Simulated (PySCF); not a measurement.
Predicted spectroscopic data

[PySCF 2.14.0 with density-fitted response routines: NMR shieldings at PBE0/pcSseg-1/GIAO; PBE0-D3(BJ)/def2-SVP structure; no solvent model; one conformer; no relativistic terms; one averaged value for each set of equivalent atoms]

References, each an isolated molecule treated in the same way: TMS for ¹H, ¹³C. Where no couplings were computed, multiplicities follow the n + 1 count of equivalent neighbours, and m marks all less simple cases (inequivalent or close neighbours, rings, F or P nearby). Carbons bonded to boron are broad in practice. Shifts are as computed. Against solution values, carbons near 30 ppm lie about +2 ppm off and those near 130 ppm about +5 ppm. Of 1211 compounds with measured shifts, 218 miss one by over three times the rms of a fit or turn the order of signals round; such compounds aren't used in these exercises.

**1.** `C=CC(=C)CB(C)C`, C₇H₁₃B. ¹H NMR (500 MHz, computed): δ 6.60 (m, 1H), 5.32 (m, 1H), 5.18 (m, 1H), 5.18 (m, 1H), 4.75 (m, 1H), 2.16 (s, 2H), 0.83 (s, 6H). ¹³C{¹H} NMR (computed): δ 155.5 (C), 149.7 (CH), 124.7 (CH2), 120.3 (CH2), 39.2 (CH2), 14.5 (CH3).

**2.** SMILES C1(COC)=CN=CN1[SiH3], C₅H₁₀N₂OSi. ¹H NMR (500 MHz, computed): δ 7.36 (m, 1H), 7.13 (m, 1H), 4.88 (s, 3H), 4.54 (s, 2H), 3.11 (s, 3H). ¹³C{¹H} NMR (computed): δ 145.9 (CH), 136.9 (CH), 135.4 (C), 66.6 (CH2), 56.1 (CH3).

Of two timed runs behind this (PBE0/pcSseg-1 NMR shielding; inputs of 19 to 21 atoms), the shorter took 31 s of wall time and the longer 83 s, on one thread of Arm Neoverse N1 or Arm Neoverse V1. The hosts were shared, so the times are rough.
